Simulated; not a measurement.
## Redistribution: C3H9BO + BH2(SH) → C3H9BS + BH2(OH)

Species: C3H9BO `CC(C)BO`, singlet; BH2(SH), singlet; C3H9BS `CC(C)BS`, singlet; BH2(OH), singlet. The partners trade OH for SH; both sit on B, so the bond types are kept.

Shapes, held fixed at every level: PBE0-D4/def2-TZVP. Flexible molecules stand in one conformer, not always the lowest. Programs: an electronic-structure code. The zero-point and thermal change to 298 K, harmonic and unscaled (PBE0-D4/def2-TZVP), is +0.5 kJ/mol.

**Question.** Estimate ΔH(298 K) of this reaction.

**Answer.** The highest level, CCSD(T)/CBS estimate, gives ΔH(298 K) = 0.0 kJ/mol; the levels span 0.0 to +2.9. That is about zero within the method's error. The column of differences is taken from that level and isn't an error. No measured value is set beside it here. The CBS estimate extrapolates MP2 from def2-TZVPP and def2-QZVPP and adds CCSD(T) − MP2 in the triple-zeta set, cores frozen. Core time is wall time times threads, on shared x86 and Arm servers, and rough.

```json
{"level": "HF/def2-TZVPP", "kind": "Hartree–Fock", "ΔH(298 K) (kJ/mol)": "+2.9", "less CCSD(T)/CBS estimate": "+2.9", "core time (sum over the molecules)": "–"}
{"level": "PBE-D4/def2-TZVPP", "kind": "GGA", "ΔH(298 K) (kJ/mol)": "+0.7", "less CCSD(T)/CBS estimate": "+0.7", "core time (sum over the molecules)": "30 s"}
{"level": "r2SCAN-D4/def2-TZVPP", "kind": "meta-GGA", "ΔH(298 K) (kJ/mol)": "+1.6", "less CCSD(T)/CBS estimate": "+1.6", "core time (sum over the molecules)": "58 s"}
{"level": "BHLYP-D4/def2-TZVPP", "kind": "global hybrid", "ΔH(298 K) (kJ/mol)": "+0.1", "less CCSD(T)/CBS estimate": "+0.1", "core time (sum over the molecules)": "34 s"}
{"level": "PBE0-D4/def2-TZVPP", "kind": "global hybrid", "ΔH(298 K) (kJ/mol)": "+0.7", "less CCSD(T)/CBS estimate": "+0.7", "core time (sum over the molecules)": "33 s"}
{"level": "wB97X-V/def2-TZVPP", "kind": "range-separated hybrid", "ΔH(298 K) (kJ/mol)": "+1.3", "less CCSD(T)/CBS estimate": "+1.3", "core time (sum over the molecules)": "89 s"}
{"level": "B2PLYP/def2-TZVPP", "kind": "double hybrid", "ΔH(298 K) (kJ/mol)": "+1.3", "less CCSD(T)/CBS estimate": "+1.3", "core time (sum over the molecules)": "64 s"}
{"level": "CCSD(T)/CBS estimate", "kind": "coupled cluster or CI", "ΔH(298 K) (kJ/mol)": "0.0", "less CCSD(T)/CBS estimate": "0.0", "core time (sum over the molecules)": "46 min"}
```

Cost: 32 of the runs behind this (inputs of 5 to 14 atoms) took 0.55 s to 4.4 min of wall time each (median 3.2 s), on 2 to 4 threads of AMD EPYC 7R13 or Arm Neoverse V1 (where recorded). For example: PBE-D4/def2-TZVPP single point (4 runs), 0.66 to 3.5 s each; PBE0-D4/def2-TZVPP single point (4 runs), 0.55 to 3.8 s each; BHLYP-D4/def2-TZVPP single point (4 runs), 0.66 to 4 s each; wB97X-V/def2-TZVPP single point (4 runs), 1.6 to 10 s each; PBE0-D4/def2-TZVP vibrational analysis (4 runs), 8 s to 3.7 min each; CCSD(T)/def2-TZVPP single point (4 runs), 1.5 s to 4.4 min each. This isn't a like-for-like benchmark. Some hosts were shared, and the program was a development build.
